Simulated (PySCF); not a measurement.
# How methods differ on the ionisation energy of Rf⁺

Rf⁺ [Rn] 5f14 6d1 7s2 [6d3/2^1, M_J = 3/2] → Rf²⁺ [Rn] 5f14 7s2, as a difference of total energies. Calculation: PySCF 2.14, in dyall-v3z; the two-component X2C-1e Hamiltonian. Correlated levels: [Xe] 4f14 5d10 5f14 frozen; the 292 highest virtual spinors dropped. "Screened" scales the spin-orbit matrix elements by Boettger's factors to mimic the two-electron term; Breit and QED terms are absent.

| method | ionisation energy (eV) |
| --- | --- |
| GHF (spin-free) | 13.170 |
| GMP2 (spin-free) | 13.462 |
| GHF (screened spin-orbit) | 13.580 |
| GMP2 (screened spin-orbit) | 13.979 |

The spin-free rows lack the spin-orbit shift.

MP2 underrates the near-degeneracy of ns² with np² in the lower species.

Problem. Which method comes closest to the reference value, and which is furthest?

Solution. The reference is 14.35 ± 0.04 eV (theoretical estimate listed by NIST; NIST Atomic Spectra Database, ionization energies). Closest: GMP2 (screened spin-orbit) (error -0.371 eV); furthest: GHF (spin-free) (error -1.180 eV).
